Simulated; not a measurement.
Reactions of `B[SiH2]CCl`.

Program: an electronic-structure code. Geometries: PBE0-D4/def2-TZVP. ΔE: electronic, gas phase. CCSD(T)/CBS adds triple-zeta CCSD(T) − MP2 to the extrapolated MP2 energy (def2 sets, frozen cores). This one scheme is used for every species. Triplets are unrestricted, without spin–orbit coupling. For Br outer-core shells are correlated without core-valence functions, which leaves a few kJ/mol of doubt a bond. Scalar relativity is left out up to krypton. Each species was taken in one conformer, which may not be the lowest. Close contacts that the SMILES don't draw, and that count in the energies: Cl···B 2.22 Å in `B[SiH2]CCl`; H···Al 1.99 Å in `B[NH][AlH][Cl]`.

Task: Order these by ΔE at CCSD(T)/CBS, lowest first. (Estimate.)
A. `B[SiH2]CCl` + `CC([SiH3])C=N` → `[SiH3][SiH2]CCl` + `BC(C)C=N`
B. `B[SiH2]CCl` + `NC(F)([SiH3])[SiH3]` → `BC(F)([SiH3])[SiH3]` + `N[SiH2]CCl`
C. `B[SiH2]CCl` + `[SiH3][NH][AlH][Cl]` → `B[NH][AlH][Cl]` + `[SiH3][SiH2]CCl`
D. `B[SiH2]CCl` + `N[SiH2]F` → `B[SiH2]N[SiH2]F` + `CCl`
E. `B[SiH2]CCl` → `B[SiH2]Cl` + `[CH2]` (triplet)
F. `B[SiH2]CCl` + HBr → `B[SiH2]CBr` + HCl
G. `B[SiH2]CCl` + NH₃ → `B[SiH2]CN` + HCl
H. `B[SiH2]CCl` → `CB([SiH3])Cl`

Result: H (-1.96 eV), B (-1.60 eV), C (-0.97 eV), D (-0.56 eV), A (-0.31 eV), F (-0.13 eV), G (+0.27 eV), E (+3.18 eV).

Largest T1 diagnostic: 0.014, for `BC(F)([SiH3])[SiH3]`.

Wall-clock times of runs on species here (2 to 14 atoms): PBE0-D4/def2-TZVP relaxation (20 runs), 0.65 s to 4.2 min each; PBE0-D4/def2-TZVP vibrational analysis (14 runs), 1.5 s to 7.9 min each. They ran on 2 to 4 threads of various AMD EPYC, Arm Neoverse and Intel Xeon processors (where recorded). Some hosts were shared, and the program was a development build.
